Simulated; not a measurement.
All-electron atom: Th IV in [Hg] 5f1 6p5 6d1 (not the ground configuration). All-electron calculation, scalar-relativistic Kohn-Sham, Wu-Cohen GGA, spin-polarised, spherical densities, finite nucleus; open shells are filled with parallel spins first (spin-orbit coupling, left out, can overturn this in heavy ions); Fermi nuclear charge, rms radius 5.7848 fm. Program: a radial shooting solver on a logarithmic mesh with Libxc functionals.

Unscreened Slater integrals over Kohn-Sham orbitals (hartree). They are taken over the spin-up orbitals. Empty in this configuration: 7s.

| integral | value |
|---|---|
| F0(6d,6d) | 0.35018 |
| F2(6d,6d) | 0.19079 |
| F4(6d,6d) | 0.12947 |
| F0(6d,5f) | 0.41231 |
| F2(6d,5f) | 0.16221 |
| F4(6d,5f) | 0.093547 |
| G1(6d,5f) | 0.11294 |
| G3(6d,5f) | 0.083554 |
| G5(6d,5f) | 0.062757 |
| F0(6d,6p) | 0.39766 |
| F2(6d,6p) | 0.19618 |
| G1(6d,6p) | 0.21361 |
| G3(6d,6p) | 0.13596 |
| F0(6d,6s) | 0.41504 |
| G2(6d,6s) | 0.10879 |
| F0(6d,7s) | 0.29838 |
| G2(6d,7s) | 0.10365 |
| F0(5f,5f) | 0.59061 |
| F2(5f,5f) | 0.29162 |
| F4(5f,5f) | 0.18839 |
| F6(5f,5f) | 0.13742 |
| F0(5f,6p) | 0.52231 |
| F2(5f,6p) | 0.25025 |
| G2(5f,6p) | 0.18922 |
| G4(5f,6p) | 0.13666 |
| F0(5f,6s) | 0.58411 |
| G3(5f,6s) | 0.20374 |
| F0(5f,7s) | 0.33140 |
| G3(5f,7s) | 0.032081 |
| F0(6p,6p) | 0.48576 |
| F2(6p,6p) | 0.26749 |
| F0(6p,6s) | 0.52612 |
| G1(6p,6s) | 0.33246 |
| F0(6p,7s) | 0.32204 |
| G1(6p,7s) | 0.037519 |
| F0(6s,6s) | 0.58461 |
| F0(6s,7s) | 0.33157 |
| G0(6s,7s) | 0.018036 |
| F0(7s,7s) | 0.27010 |

Derived for the open shells (J is the average intra-shell exchange parameter used in DFT+U). 5f: F4/F2 = 0.646, F6/F2 = 0.471, J = (286 F2 + 195 F4 + 250 F6)/6435 = 0.02401 hartree. 6p: J = F2/5 = 0.05350 hartree. 6d: Racah B = F2/49 - 5 F4/441 = 0.002426 hartree, C = 35 F4/441 = 0.01028 hartree, C/B = 4.24, F4/F2 = 0.679, J = (F2 + F4)/14 = 0.02288 hartree.

Time and hardware: the calculation behind this took 0.49 s of wall time on one thread (processor not recorded).
